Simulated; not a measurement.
YC4⁺: single points at one geometry.

```yaml
crystal:
  periodic: [false, false, false]
  atoms:
    - {symbol: Y, position_ang: [-1.456454, 0.303786, -0.100671]}
    - {symbol: C, position_ang: [0.886159, 0.518402, 0.085852]}
    - {symbol: C, position_ang: [-0.358385, -1.647702, -0.085045]}
    - {symbol: C, position_ang: [0.609537, -0.830378, 0.017515]}
    - {symbol: C, position_ang: [0.319142, 1.655893, 0.082340]}
basis:
  gaussian: {orbitals: def2-TZVP, initial_orbitals: start.molden}
total_charge: 1
hamiltonian: {xc: r2scan, dispersion: d4}
scf: {omitted_lower_state_checks: [starts]}
output: {orbitals: {seedname: orbitals}}
```

The file start.molden holds the orbitals of an earlier run on this structure, at another level or in another basis.

```sh
$ dft run in.yaml --threads 4 --pin off --events-out ev --progress --plain --max-ram 4787MiB
```

Output, abridged:

```
Functional definition: r2SCAN
1056 factors; their error is unknown
mean field evaluation 1: about -5178.5936 eV, gradient 4.3e0 eV
mean field evaluation 2: about -5178.6367 eV, gradient 5.2e-2 eV
mean field evaluation 4: about -5178.6343 eV, gradient 2.9e-4 eV
mean field -5178.63427527 eV, -190.3112994116 hartree, gradient 1.7e-5 eV, S^2 0.000000; 0 other end points of the search recorded, 0 dependent functions left out
reference -5178.63428969 eV, -190.3112999416 hartree; 17, 17 occupied and 147, 147 virtual orbitals, 1056 factors
Total energy: -5178.66160091 eV, -190.3123036105 hartree
Checks for a lower state left out: starts
```

Hardware: 4 threads of Intel Xeon Platinum 8259CL on a shared host. Wall time 3.6 s.

As the first input, with `hamiltonian: {xc: {name: BLYP}, dispersion: d4}` (abridged; 2.2 s):

```
Functional definition: BLYP
mean field -5178.63365474 eV, -190.3112766079 hartree, gradient 1.3e-5 eV, S^2 0.000000
Total energy: -5178.92944904 eV, -190.3221468477 hartree
Checks for a lower state left out: starts
```

The first input with `hamiltonian: {xc: pbe0, dispersion: d4}` (abridged; 2.6 s):

```
Functional definition: PBE0
mean field -5175.00573844 eV, -190.1779531429 hartree, gradient 1.4e-5 eV, S^2 0.000000
Total energy: -5175.11747602 eV, -190.1820594232 hartree
Checks for a lower state left out: starts
```

First input, but with `hamiltonian: {xc: {name: LC-wPBE}}` (abridged; 2.7 s):

```
Functional definition: LC-wPBE
mean field -5176.74351894 eV, -190.2418153982 hartree, gradient 9.2e-6 eV, S^2 0.000000
Total energy: -5176.74351895 eV, -190.2418153985 hartree
Checks for a lower state left out: starts
```

First input, but with `gaussian: {orbitals: STO-3G}`, `hamiltonian: {xc: hf}` (abridged; 0.45 s):

```
Functional definition: HF
mean field -93789.27160045 eV, -3446.6921586649 hartree, gradient 3.1e-5 eV, S^2 0.000000
Total energy: -93789.27160045 eV, -3446.6921586649 hartree
Checks for a lower state left out: starts
```

The first input with `gaussian: {orbitals: def2-TZVPP, initial_orbitals: start.molden}`, `correlation: {method: ccsd_t}` and without the key `hamiltonian` (abridged; 37 s):

```
Functional definition: HF
mean field -5143.30984635 eV, -189.0131505928 hartree, gradient 7.5e-6 eV, S^2 0.000000; unrestricted orbitals would lower it
4 core orbitals not correlated: weight in the atoms' cores, before any rotation towards them, 1.000 or more for the frozen orbitals, at most 0.000 for the correlated occupied ones
second order -22.46068521 eV of doubles, -0.00000000 eV of singles
cycle   1  -21.25030449 eV  change     1.2e0 eV  update   1.6e-1
cycle   2  -22.05510432 eV  change   -8.0e-1 eV  update   6.7e-2
cycle   3  -22.25688489 eV  change   -2.0e-1 eV  update   3.0e-2
cycle   4  -22.25667171 eV  change    2.1e-4 eV  update   1.2e-2
cycle   5  -22.25612130 eV  change    5.5e-4 eV  update   6.3e-3
cycle   6  -22.25937822 eV  change   -3.3e-3 eV  update   2.3e-3
cycle   7  -22.25838004 eV  change    1.0e-3 eV  update   9.2e-4
cycle   8  -22.25798154 eV  change    4.0e-4 eV  update   4.0e-4
cycle   9  -22.25806677 eV  change   -8.5e-5 eV  update   1.4e-4
cycle  10  -22.25804502 eV  change    2.2e-5 eV  update   6.3e-5
cycle  11  -22.25796738 eV  change    7.8e-5 eV  update   2.5e-5
cycle  12  -22.25801781 eV  change   -5.0e-5 eV  update   1.1e-5
cycle  13  -22.25800273 eV  change    1.5e-5 eV  update   4.6e-6
perturbative correction -1.50667792 eV, -0.0553693923 hartree
Total energy: -5167.07452700 eV, -189.8864864984 hartree
Checks for a lower state left out: starts
```

The first input with `gaussian: {orbitals: def2-SVP, initial_orbitals: start.molden}`, `hamiltonian: {xc: pbe, dispersion: d4}` (abridged; 1.1 s):

```
Functional definition: PBE
mean field -5170.73329866 eV, -190.0209438770 hartree, gradient 1.0e-5 eV, S^2 0.000000
Total energy: -5170.86724114 eV, -190.0258661723 hartree
Checks for a lower state left out: starts
```

Geometry: B3LYP-D4/def2-SVP.

In the def2 sets Y takes a core potential, while STO-3G treats all electrons; there is no spin–orbit coupling. LC-ωPBE has ω = 0.4 bohr⁻¹. Correlated methods freeze 4 core orbitals; core or outer-core shells of Y are correlated, in sets that lack core-valence functions. The restricted singlet is unstable towards broken spin symmetry in Hartree–Fock (as tested in another run); at r2SCAN-D4/def2-TZVP, BLYP-D4/def2-TZVP, PBE0-D4/def2-TZVP, LC-ωPBE/def2-TZVP and others this wasn't settled. At CCSD(T)/def2-TZVPP the restricted singlet (for correlated methods, its reference) is unstable: a solution with broken spin symmetry lies lower. No other spin state of charge 1 was run. The structure comes from a short search, and lower isomers may exist.
